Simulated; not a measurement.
Consider the ligand exchange at a Ge–C bond: `FB[CH2][GeH3]` + HCl → `[Cl][GeH3]` + `CBF`.

Program: an electronic-structure code. Geometries: PBE0-D4/def2-TZVP. ΔE: electronic, gas phase. CBS: MP2 limit from def2 TZ/QZ plus the TZ coupled-cluster correction, frozen cores. This one scheme is used for every species. DFT in def2-TZVPP. For Ge outer-core shells are correlated without core-valence functions, which leaves a few kJ/mol of doubt a bond. Scalar relativity is left out up to krypton. One conformer a species, not always the lowest.

Question: Is it downhill or uphill in electronic energy at CCSD(T)/CBS, and by how much? (An estimate is asked.)

Answer: Computed: Downhill: ΔE = -68.8 kJ/mol.

Question: What do these levels give: revPBE-D4, r2SCAN0-D4, CAM-B3LYP-D4, ωB97X-V, PBE-QIDH, PBE, revPBE, BLYP, LC-ωPBE, MP2/def2-TZVPP, SCS-MP2/def2-TZVPP, MP2/CBS(def2)? (Estimate.)

Answer: Computed: revPBE-D4 -71.4, r2SCAN0-D4 -77.5, CAM-B3LYP-D4 -78.1, ωB97X-V -77.7, PBE-QIDH -74.8, PBE -75.1, revPBE -78.2, BLYP -82.0, LC-ωPBE -76.1, MP2/def2-TZVPP -68.5, SCS-MP2/def2-TZVPP -72.6, MP2/CBS(def2) -69.6 kJ/mol.

Question: What do rigid-rotor, harmonic-oscillator terms from PBE0-D4/def2-TZVP frequencies (298.15 K, 1 bar) make of the CCSD(T)/CBS value? (Best estimate.)

Answer: Computed: ΔZPE = +7.9 kJ/mol, ΔH = -63.0 kJ/mol, ΔS = 14 J/(mol·K), ΔG = -67.1 kJ/mol.

Largest T1 diagnostic among the species: 0.012.

Leaving LDA and LC-ωPBE aside and taking each functional with its dispersion term where it has one, the values, not all of them listed here, spread over 11.1 kJ/mol, from BHLYP-D4 to revPBE-D4. LDA lies +9.7 kJ/mol from PBE without D4. In def2-TZVPP, CCSD(T) changes the Hartree–Fock value by +28.1 kJ/mol (the triples alone add +2.6 kJ/mol) and MP2 changes it by +27.2 kJ/mol.

Wall-clock times of runs on species here (2 to 10 atoms): revPBE-D4/def2-TZVPP single point (4 runs), 0.2 to 2.6 s each; PBE0-D4/def2-TZVPP single point (4 runs), 0.2 to 3.7 s each; B3LYP-D4/def2-TZVPP single point (4 runs), 0.25 to 5.5 s each; LC-wPBE/def2-TZVPP single point (2 runs), 1.9 to 3.4 s each; CCSD(T)/def2-TZVPP single point (4 runs), 0.25 s to 1.8 min each; PBE0-D4/def2-TZVP vibrational analysis (4 runs), 1.5 s to 2.4 min each. They ran on 2 to 4 threads of AMD EPYC 7R13 or virtual AMD Turin (where recorded). Some hosts were shared, and the program was a development build.
